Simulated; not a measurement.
Reaction (redistribution): `[F][W](=[S])(=[S])[Cl]` + `C[O][SnH]([OH])[Cl]` → `C[O][W]([F])(=[S])=[S]` + `[OH][SnH]([Cl])[Cl]`

Computed with an electronic-structure code on PBE0-D4/def2-TZVP structures; ΔE is electronic, products minus reactants. CCSD(T)/CBS adds triple-zeta CCSD(T) − MP2 to the extrapolated MP2 energy (def2 sets, frozen cores). DFT in def2-TZVPP. def2 core potentials past Kr. For Sn, W outer-core shells are correlated without core-valence functions, which leaves a few kJ/mol of doubt a bond. One conformer a species, not always the lowest.

CCSD(T)/CBS gives -57.2 kJ/mol.

Question: Another level gave -66.9 kJ/mol. Which?
A. HF/def2-TZVPP
B. B2PLYP/def2-TZVPP
C. MP2/def2-TZVPP
D. ωB97M-V/def2-TZVPP

Answer: D. ωB97M-V -66.9, B2PLYP -60.6, MP2/def2-TZVPP -46.3, HF/def2-TZVPP -81.3 kJ/mol.

Largest T1 diagnostic among the species: 0.022, so the coupled-cluster value is less sure than usual.

In def2-TZVPP, CCSD(T) changes the Hartree–Fock value by +21.6 kJ/mol (the triples alone add +3.5 kJ/mol) and MP2 changes it by +35.0 kJ/mol. From PBE to PBE0 (25 % exact exchange), in def2-TZVPP and without D4, ΔE moves by −3.1 kJ/mol.

CCSD(T)/CBS has its own doubt, a few kJ/mol and more with outer-core shells, so smaller differences from it don't rank the levels.

Wall times of runs on species here (5 to 10 atoms): PBE0-D4/def2-TZVPP single point (4 runs), 3.2 to 7.5 s each on 2 to 8 threads; PBE0-D4/def2-TZVP vibrational analysis (2 runs), 98 s to 2.1 min each on 4 to 8 threads. They ran on AMD EPYC 7R13 or Arm Neoverse V1 (where recorded). Some hosts were shared, and the program was a development build.
